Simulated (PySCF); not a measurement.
B(H)(Me)(vinyl) (C3H7B), SMILES C=CBC. Atoms are numbered in the order given.

```xyz
11

B     -0.7478     0.6285     0.0000
H     -1.8725     1.0842     0.0000
C      0.4419     1.6492     0.0000
H      1.4571     1.2246     0.0000
H      0.3441     2.3191     0.8748
H      0.3441     2.3191    -0.8748
C     -0.5902    -0.9195     0.0000
C      0.6010    -1.5477     0.0000
H     -1.4870    -1.5530     0.0000
H      0.6944    -2.6400     0.0000
H      1.5429    -0.9883     0.0000
```

The structure is a stationary point at B3LYP-D3(BJ)/def2-SVP. The structure was generated by enumeration, and PubChem lists no compound with its InChIKey, so it may never have been made. Other conformers were not sampled.

Method: PBE/def2-TZVP in PySCF.

Atomic charges (e):

| atom | Löwdin | Mulliken | meta-Löwdin | IAO |
|---|---|---|---|---|
| B1 | -0.37 | 0.06 | 0.07 | 0.14 |
| H2 | 0.07 | 0.00 | 0.00 | 0.00 |
| C3 | -0.29 | -0.42 | -0.46 | -0.58 |
| H4 | 0.13 | 0.10 | 0.11 | 0.14 |
| H5 | 0.16 | 0.14 | 0.14 | 0.17 |
| H6 | 0.16 | 0.14 | 0.14 | 0.17 |
| C7 | -0.15 | -0.18 | -0.19 | -0.26 |
| C8 | -0.12 | -0.17 | -0.17 | -0.23 |
| H9 | 0.15 | 0.10 | 0.12 | 0.15 |
| H10 | 0.12 | 0.12 | 0.12 | 0.15 |
| H11 | 0.13 | 0.12 | 0.12 | 0.15 |

Computed Mayer and Wiberg (Löwdin basis) orders of the bonds:
| bond | Mayer | Wiberg |
|---|---|---|
| B1–H2 | 0.98 | 0.86 |
| B1–C3 | 1.07 | 1.38 |
| C3–H4 | 0.95 | 0.87 |
| C3–H5 | 0.93 | 0.84 |
| C3–H6 | 0.93 | 0.84 |
| B1–C7 | 1.08 | 1.29 |
| C7–C8 | 1.84 | 2.07 |
| C7–H9 | 0.94 | 0.80 |
| C8–H10 | 0.95 | 0.89 |
| C8–H11 | 0.94 | 0.88 |
